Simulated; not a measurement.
Program: an electronic-structure code. Geometries: PBE0-D4/def2-TZVP. ΔE: electronic, gas phase. CBS: MP2 limit from def2 TZ/QZ plus the TZ coupled-cluster correction, frozen cores. This one scheme is used for every species. DFT in def2-TZVPP. B3LYP here is the variant with VWN-RPA as its local correlation; programs differ in this. Scalar relativity is left out up to krypton. Each species was taken in one conformer, which may not be the lowest.

Reaction (formal exchange of groups at a Zn–S bond): `[NH2][Zn][SH]` + `COCN` → `C[O][Zn][NH2]` + `NCS`

```json
{"level": "PBE0-D4", "ΔE (kJ/mol)": "83.6", "difference from CCSD(T)/CBS": "7.5"}
{"level": "B3LYP-D4", "ΔE (kJ/mol)": "77.2", "difference from CCSD(T)/CBS": "1.1"}
{"level": "ωB97X-V", "ΔE (kJ/mol)": "80.1", "difference from CCSD(T)/CBS": "4.0"}
{"level": "ωB97M-V", "ΔE (kJ/mol)": "82.0", "difference from CCSD(T)/CBS": "5.9"}
{"level": "B2PLYP", "ΔE (kJ/mol)": "75.6", "difference from CCSD(T)/CBS": "-0.5"}
{"level": "r2SCAN", "ΔE (kJ/mol)": "80.7", "difference from CCSD(T)/CBS": "4.6"}
{"level": "PBE0", "ΔE (kJ/mol)": "83.3", "difference from CCSD(T)/CBS": "7.2"}
{"level": "B3LYP", "ΔE (kJ/mol)": "77.1", "difference from CCSD(T)/CBS": "1.0"}
{"level": "HF/def2-TZVPP", "ΔE (kJ/mol)": "90.6", "difference from CCSD(T)/CBS": "14.5"}
{"level": "CCSD/def2-TZVPP", "ΔE (kJ/mol)": "78.0", "difference from CCSD(T)/CBS": "1.9"}
{"level": "CCSD(T)/def2-TZVPP", "ΔE (kJ/mol)": "77.1", "difference from CCSD(T)/CBS": "1.0"}
{"level": "HF/def2-QZVPP", "ΔE (kJ/mol)": "87.8", "difference from CCSD(T)/CBS": "11.7"}
{"level": "SCS-MP2/def2-QZVPP", "ΔE (kJ/mol)": "70.4", "difference from CCSD(T)/CBS": "-5.7"}
{"level": "HF/CBS(def2)", "ΔE (kJ/mol)": "87.4", "difference from CCSD(T)/CBS": "11.3"}
{"level": "MP2/CBS(def2)", "ΔE (kJ/mol)": "72.6", "difference from CCSD(T)/CBS": "-3.5"}
{"level": "CCSD/CBS(def2)", "ΔE (kJ/mol)": "76.9", "difference from CCSD(T)/CBS": "0.8"}
{"level": "CCSD(T)/CBS", "ΔE (kJ/mol)": "76.1", "difference from CCSD(T)/CBS": "0"}
```

Largest T1 diagnostic among the species: 0.016.

From PBE to PBE0 (25 % exact exchange), in def2-TZVPP and without D4, ΔE moves by +6.3 kJ/mol. In def2-TZVPP, CCSD(T) changes the Hartree–Fock value by −13.4 kJ/mol (the triples alone add −0.8 kJ/mol) and MP2 changes it by −16.9 kJ/mol.

CCSD(T)/CBS has its own doubt, a few kJ/mol, so smaller differences from it don't rank the levels.

Wall times of runs on species here (6 to 11 atoms): PBE0-D4/def2-TZVPP single point (4 runs), 0.9 to 2.6 s each on 2 to 4 threads; B97M-V/def2-TZVPP single point (3 runs), 2.2 to 6 s each on 2 to 4 threads; wB97M-V/def2-TZVPP single point (4 runs), 3.1 to 9 s each on 2 to 4 threads; MP2/def2-QZVPP single point, 11 s on 2 threads; CCSD(T)/def2-TZVPP single point (2 runs), 16 to 24 s each on 2 threads, plus one NVIDIA H100 GPU for one of the runs; CCSD(T)/def2-QZVPP single point, 47 s on one NVIDIA H100 GPU, with 2 threads. They ran on various AMD EPYC and Arm Neoverse processors. The hosts and some GPUs were shared with other jobs. The program was a development build.
